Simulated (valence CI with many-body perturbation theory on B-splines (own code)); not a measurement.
Which ion has this spectrum?

A relativistic CI+MBPT calculation for an atom or ion with 31 electrons gives these levels (eV):

```tsv
J	Parity	E	g
1/2	odd	0.0	0.65
1/2	even	189.5	2.04
3/2	odd	660.5	1.32
3/2	even	825.8	1.62
5/2	even	840.5	1.33
3/2	even	858.9	1.01
1/2	even	861.8	1.30
3/2	even	940.5	0.80
3/2	odd	1047.3	1.31
5/2	even	1063.1	1.19
3/2	odd	1091.4	0.51
5/2	odd	1105.7	1.01
1/2	odd	1127.1	0.42
3/2	odd	1131.7	1.24
```

The energies are calculated, and their last digits are not significant.

Q: Which is it?
A. Bh76+
B. Db74+
C. Lr72+
D. Sg75+

A: B. Db74+, ground level (4s^2 4p1/2) J=1/2.

Time and hardware: the calculation behind this took 1.7 min of wall time on one thread of AMD EPYC 7R43 (Zen 3). The host was shared, so the time is rough.
